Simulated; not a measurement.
Reactions of CH9BGeSi, SMILES `B[SiH2][CH2][GeH3]`.

Calculated with an electronic-structure code (gas phase, PBE0-D4/def2-TZVP geometries, no zero-point term in ΔE). CCSD(T)/CBS adds triple-zeta CCSD(T) − MP2 to the extrapolated MP2 energy (def2 sets, frozen cores). This one scheme is used for every species. Functionals use def2-TZVPP. For Br, Ge outer-core shells are correlated without core-valence functions, which leaves a few kJ/mol of doubt a bond. Scalar relativity is left out up to krypton. Each species was taken in one conformer, which may not be the lowest.

```tsv
reaction	ωB97M-V (kcal/mol)	r2SCAN-D4 (kcal/mol)	CCSD(T)/CBS(def2) (kcal/mol)
`B[SiH2][CH2][GeH3]` + `[SiH3]S` → `B[SiH2]CS[SiH3]` + GeH₄	11.6	11.4	12.4
`B[SiH2][CH2][GeH3]` + `CC(F)Br` → `C[CH]([GeH3])Br` + `B[SiH2]CF`	12.7	13.9	12.0
`B[SiH2][CH2][GeH3]` + `COCN` → `B[SiH2]COC` + `N[CH2][GeH3]`	16.3	16.9	16.5
`B[SiH2][CH2][GeH3]` + `O[SiH2]F` → `B[SiH2]O[SiH2]F` + `[CH3][GeH3]`	-24.1	-24.3	-23.9
`B[SiH2][CH2][GeH3]` + `CNC(C)O` → `C[SiH2][CH2][GeH3]` + `BNC(C)O`	-62.5	-61.9	-61.2
`B[SiH2][CH2][GeH3]` + `OC(F)F` → `B[SiH2]C(O)F` + `F[CH2][GeH3]`	29.0	29.8	29.5
`B[SiH2][CH2][GeH3]` + `C[SiH](F)CN` → `N[SiH2][CH2][GeH3]` + `BC[SiH](C)F`	-46.2	-46.0	-45.4
`B[SiH2][CH2][GeH3]` + `CO[SiH2]S` → `CO[SiH2][S][GeH3]` + `B[SiH2]C`	-15.4	-16.1	-14.5
`B[SiH2][CH2][GeH3]` + `OB(O)O` → `OB(O)[O][GeH3]` + `B[SiH2]C`	-9.3	-9.5	-8.2
`B[SiH2][CH2][GeH3]` + `O[SiH2]O` → `O[SiH2][O][GeH3]` + `B[SiH2]C`	-11.0	-11.3	-10.0
```

Largest T1 diagnostic: 0.012, for `B[SiH2]C(O)F`.

Wall-clock times of runs on species here (5 to 14 atoms): PBE0-D4/def2-TZVPP single point (29 runs), 0.7 to 6 s each on 2 to 4 threads, plus one NVIDIA H100 GPU for 2 of the runs; PBE0-D4/def2-TZVP vibrational analysis (16 runs), 17 s to 3.7 min each on 2 to 4 threads, plus one NVIDIA H100 GPU for one of the runs. They ran on various AMD EPYC, Arm Neoverse and Intel Xeon processors (where recorded). Some hosts and some GPUs were shared with other jobs. The program was a development build.
